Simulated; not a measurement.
Consider the ligand exchange at a Zn–O bond: `[OH][Zn][O][SiH3]` + NH₃ → `[NH2][Zn][O][SiH3]` + H₂O.

Gas-phase electronic energies from the program, PBE0-D4/def2-TZVP geometries. CBS: MP2 limit from def2 TZ/QZ plus the TZ coupled-cluster correction, frozen cores. This one scheme is used for every species. Functionals use def2-TZVPP. B3LYP here is the variant with VWN-RPA as its local correlation; programs differ in this. Scalar relativity is left out up to krypton. One conformer a species, not always the lowest.

(1) Is it downhill or uphill in electronic energy at CCSD(T)/CBS, and by how much? (An estimate is asked.)

(2) What do these levels give: LDA (SPW92), PBE-D4, B3LYP-D4, PBE, B3LYP, MP2/CBS(def2)? (Best estimate.)

(3) What do rigid-rotor, harmonic-oscillator terms from PBE0-D4/def2-TZVP frequencies (298.15 K, 1 bar) make of the CCSD(T)/CBS value? (Estimate.)

Largest T1 diagnostic among the species: 0.016.

Answers

(1) Computed: Uphill: ΔE = +0.19 eV.

(2) The program gave: LDA (SPW92) 0.13, PBE-D4 0.18, B3LYP-D4 0.21, PBE 0.19, B3LYP 0.22, MP2/CBS(def2) 0.18 eV.

(3) Computed: ΔZPE = -0.02 eV, ΔH = +0.17 eV, ΔS = -1 J/(mol·K), ΔG = +0.18 eV. Modes under 50 cm⁻¹ make the entropy rough.

Leaving LDA and LC-ωPBE aside and taking each functional with its dispersion term where it has one, the values, not all of them listed here, spread over 0.08 eV, from PBE0-D4 to B97M-V. LDA lies −0.06 eV from PBE without D4. In def2-TZVPP, CCSD(T) changes the Hartree–Fock value by −0.09 eV (the triples alone add −0.01 eV) and MP2 by −0.10 eV. At CCSD(T), def2-SVP lies +0.06 eV from the extrapolated value and def2-TZVPP +0.00 eV.

Wall times of runs on species here (3 to 9 atoms): CCSD(T)/def2-SVP single point (2 runs), 0.15 to 0.51 s each on 2 threads; PBE-D4/def2-TZVPP single point (4 runs), 0.25 to 2.7 s each on 2 to 4 threads; B3LYP-D4/def2-TZVPP single point (4 runs), 0.25 to 5.5 s each on 2 to 4 threads; PBE0-D4/def2-TZVP vibrational analysis (4 runs), 0.8 s to 1.9 min each on 2 to 4 threads. They ran on various AMD EPYC and Arm Neoverse processors (where recorded). Some hosts were shared, and the program was a development build.
